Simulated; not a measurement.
Computed with an electronic-structure code on PBE0-D4/def2-TZVP structures; ΔE is electronic, products minus reactants. CCSD(T)/CBS adds triple-zeta CCSD(T) − MP2 to the extrapolated MP2 energy (def2 sets, frozen cores). DFT in def2-TZVPP. B3LYP here is the variant with VWN-RPA as its local correlation; programs differ in this. For Br outer-core shells are correlated without core-valence functions, which leaves a few kJ/mol of doubt a bond. Scalar relativity is left out up to krypton. One conformer a species, not always the lowest. Close contacts that the SMILES don't draw, and that count in the energies: Br···B 2.47 Å in `CBCBr`.

Consider the redistribution: `C=C(F)BC` + `[SiH3]CCBr` → `CBCBr` + `C=C(F)C[SiH3]`.

(1) Is it downhill or uphill in electronic energy at CCSD(T)/CBS, and by how much? (An estimate is asked.)

(2) What do these levels give: r2SCAN-D4, PBE0-D4, B3LYP-D4, ωB97X-V, ωB97M-V, B2PLYP, PBE, B3LYP, HF/def2-TZVPP, SCS-MP2/def2-TZVPP, CCSD/def2-TZVPP, MP2/CBS(def2)? (Estimate.)

Largest T1 diagnostic among the species: 0.012.

## Answers

(1) The program gave: Downhill: ΔE = -9.2 kJ/mol.

(2) Computed: r2SCAN-D4 -11.8, PBE0-D4 -11.6, B3LYP-D4 -5.7, ωB97X-V -8.0, ωB97M-V -10.3, B2PLYP -6.3, PBE -9.0, B3LYP -3.1, HF/def2-TZVPP 0.1, SCS-MP2/def2-TZVPP -9.7, CCSD/def2-TZVPP -9.3, MP2/CBS(def2) -12.5 kJ/mol.

In def2-TZVPP, CCSD(T) changes the Hartree–Fock value by −10.6 kJ/mol (the triples alone add −1.2 kJ/mol) and MP2 changes it by −13.9 kJ/mol.

Wall times of runs on species here (10 to 12 atoms): PBE0-D4/def2-TZVPP single point (4 runs), 1.1 to 3 s each; B97M-V/def2-TZVPP single point (2 runs), 3 to 8.5 s each; wB97M-V/def2-TZVPP single point (4 runs), 3.9 to 12 s each; CCSD(T)/def2-TZVPP single point (4 runs), 29 s to 3.1 min each. They ran on 4 threads of various Arm Neoverse and Intel Xeon processors. The hosts were shared, so the times are rough. The program was a development build.
